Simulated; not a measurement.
Reactions of C$_{2}$H$_{9}$NOSi (`CCO[SiH2]N`).

Calculated with an electronic-structure code (gas phase, PBE0-D4/def2-TZVP geometries, no zero-point term in ΔE). CBS: MP2 limit from def2 TZ/QZ plus the TZ coupled-cluster correction, frozen cores. This one scheme is used for every species. DFT in def2-TZVPP. B3LYP here is the variant with VWN-RPA as its local correlation; programs differ in this. def2 core potentials past Kr. For Ga, In outer-core shells are correlated without core-valence functions, which leaves a few kJ/mol of doubt a bond. Scalar relativity is left out up to krypton. One conformer a species, not always the lowest. Close contacts that the SMILES don't draw, and that count in the energies: In···N 2.39 Å in `N[SiH2][NH][InH2]`.

```
                                                       reaction  B3LYP-D4 (eV)  r2SCAN-D4 (eV)  CCSD/CBS(def2) (eV)  CCSD(T)/CBS(def2) (eV)
`CCO[SiH2]N` + `N[SiH2][GaH2]` → `CN[SiH2][GaH2]` + `CO[SiH2]N`           0.49            0.53                 0.54                    0.54
    `CCO[SiH2]N` + `N[SiH](O)Cl` → `N[SiH2]O[SiH](N)Cl` + `CCO`          -0.19           -0.16                -0.16                   -0.16
                  `CCO[SiH2]N` + `O=CO` → `N[SiH2]OC=O` + `CCO`           0.14            0.13                 0.11                    0.11
        `CCO[SiH2]N` + `Sc1ccccc1` → `CSc1ccccc1` + `CO[SiH2]N`           0.13            0.13                 0.17                    0.15
                    `CCO[SiH2]N` + `NCN` → `NCN[SiH2]N` + `CCO`           0.51            0.50                 0.51                    0.50
     `CCO[SiH2]N` + `[NH2][InH2]` → `N[SiH2][NH][InH2]` + `CCO`           0.27            0.17                 0.13                    0.10
  `CCO[SiH2]N` + `C[SiH](Cl)CN` → `CCO[SiH2]Cl` + `C[SiH](N)CN`           0.11            0.11                 0.11                    0.11
                                  `CCO[SiH2]N` → `CN(C)[SiH2]O`           0.26            0.29                 0.29                    0.27
        `CCO[SiH2]N` + `CC(O)(F)F` → `CCO[SiH2]C` + `NC(O)(F)F`           0.78            0.74                 0.82                    0.81
      `CCO[SiH2]N` + `N[SiH](F)S` → `N[SiH2]S[SiH](N)F` + `CCO`           0.38            0.32                 0.42                    0.37
```

Largest T1 diagnostic: 0.016, for `O=CO`.

Wall-clock times of runs on species here (5 to 16 atoms): PBE0-D4/def2-TZVPP single point (24 runs), 1.2 to 9 s each on 2 to 4 threads, plus one NVIDIA H100 GPU for 5 of the runs; B3LYP-D4/def2-TZVPP single point (24 runs), 1.9 to 15 s each on 2 to 4 threads, plus one NVIDIA H100 GPU for 5 of the runs; PBE0-D4/def2-TZVP relaxation (24 runs), 8 to 99 s each on 2 to 4 threads, plus one NVIDIA H100 GPU for 7 of the runs; PBE0-D4/def2-TZVP vibrational analysis (14 runs), 35 s to 5.1 min each on 2 to 4 threads, plus one NVIDIA H100 GPU for 2 of the runs. They ran on various AMD EPYC, Arm Neoverse and Intel Xeon processors (where recorded). Some hosts and some GPUs were shared with other jobs. The program was a development build.
